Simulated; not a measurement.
Results of a calculation; reference values are marked as such.
Species: Es IV. Configuration: [Rn] 5f10.

Level of theory: Dirac Kohn-Sham, RPBE, spin-unpolarised, spherical densities, point nucleus; open shells are shared between the two j in proportion to 2j + 1 (a radial shooting solver on a logarithmic mesh with Libxc functionals).

Energy parts (eV):
| part | energy |
|---|---|
| total | -925358.41 |
| kinetic | 1191069.62 |
| electron-nucleus | -2439883.26 |
| Hartree | 338437.88 |
| exchange-correlation | -14982.64 |

Orbitals (lengths in bohr, moments of r in powers of bohr; r(max) is where P^2 peaks):
orbital     occ.  eigenvalue (eV)    r(max)  small-component weight
1s1/2          2        -139006.2  0.007032                1.52e-01
2s1/2          2        -26734.05   0.04315                3.64e-02
2p1/2          2        -25821.31   0.03012                3.65e-02
2p3/2          4        -20263.96   0.04002                2.98e-02
3s1/2          2        -6923.531    0.1224                1.26e-02
3p1/2          2        -6512.031    0.1129                1.26e-02
3p3/2          4        -5206.719    0.1323                1.06e-02
3d3/2          4        -4581.488    0.1012                1.05e-02
3d5/2          6        -4329.242    0.1062                1.00e-02
4s1/2          2        -1858.383    0.2716                4.71e-03
4p1/2          2        -1669.683    0.2670                4.60e-03
4p3/2          4        -1316.960    0.3039                3.84e-03
4d3/2          4        -1025.100    0.2906                3.63e-03
4d5/2          6        -962.2501    0.3008                3.45e-03
4f5/2          6        -577.7263    0.2516                3.11e-03
4f7/2          8        -560.3828    0.2560                3.04e-03
5s1/2          2        -447.6937    0.5538                1.62e-03
5p1/2          2        -370.6948    0.5660                1.52e-03
5p3/2          4        -280.2240    0.6396                1.23e-03
5d3/2          4        -168.9756    0.6782                1.02e-03
5d5/2          6        -155.5507    0.7012                9.55e-04
6s1/2          2         -86.5962     1.160                4.00e-04
6p1/2          2         -63.4750     1.255                3.24e-04
6p3/2          4         -48.6938     1.459                2.33e-04
5f5/2    4.28571         -34.5648    0.8342                5.17e-04
5f7/2    5.71429         -32.6580    0.8513                4.92e-04

The highest occupied level is 5f7/2 at -32.658 eV. Summed over all electrons, <r^2> = 48.69 bohr^2, which gives a Langevin (diamagnetic) susceptibility term of -38.6 x 10^-6 cm^3/mol. For comparison, the ionisation energy in NIST's Atomic Spectra Database is 38.8 eV (semi-empirical). In exact Kohn-Sham theory the highest level is minus the ionisation energy, but local and semilocal functionals leave it too shallow, through self-interaction and a potential that decays too fast; potentials with the right tail come closer. The density falls to 0.001 e/bohr^3 at r = 3.36 bohr.

Beside tabulated values, note that spin-unpolarised runs miss the spin-polarisation part of the exchange energy of open shells.

Cost: the run behind this needed 0.29 s on one thread (processor not recorded).
